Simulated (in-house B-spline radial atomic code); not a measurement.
Successive ionisation energies of nobelium; each step leads to the configuration of the next row (after the last: bare). NIST's values go from ground level to ground level; the uncertainty of those that are theory runs from under 0.1 % in few-electron ions to several per cent in heavy many-electron ones. Computed with an all-electron radial atomic-structure program (B-spline basis): non-relativistic Hartree-Fock, average of the configuration, point nuclei.

This level leaves out relativity, spin-orbit splitting included, which matters for heavy ions.

```
   ion  configuration  ionisation energy (eV)  tabulated value (eV)  computed minus tabulated (eV)  highest orbital  largest mean radius (bohr)
 No93+   [He] 2s2 2p5                 31424.8                 32200                           -775               2p                    0.060602
 No94+   [He] 2s2 2p4                 31887.9                 32700                           -812               2p                    0.060422
 No95+   [He] 2s2 2p3                       ?                     ?                              ?                ?                           ?
 No96+   [He] 2s2 2p2                 32822.6                 40500                          -7677               2p                    0.060065
 No97+   [He] 2s2 2p1                       ?                     ?                              ?                ?                           ?
 No98+       [He] 2s2                 33879.2                 42100                          -8221               2s                    0.059712
 No99+       [He] 2s1                 34290.9                 42632                          -8341               2s                    0.059549
No100+            1s2                139821.9                166050                         -26228               1s                     0.01476
No101+            1s1                141553.6                168804                         -27250               1s                    0.014706
```

(1) Fill in the row of No95+.

(2) Fill in the row of No97+.

(3) Where is the largest jump?

Answers

(1) ionisation energy (eV): 32353.9; tabulated value (eV): 33200; computed minus tabulated (eV): -846; highest orbital: 2p; largest mean radius (bohr): 0.060243.

(2) ionisation energy (eV): 33294.0; tabulated value (eV): 41200; computed minus tabulated (eV): -7906; highest orbital: 2p; largest mean radius (bohr): 0.059888.

(3) From No99+ to No100+, by a factor of 4.08 (34291 to 139820 eV); the highest orbital goes from 2s to 1s.

Timing: 9 timed runs behind this took 0.02 to 0.04 s of wall time each (median 0.02 s), on one thread (processor not recorded).
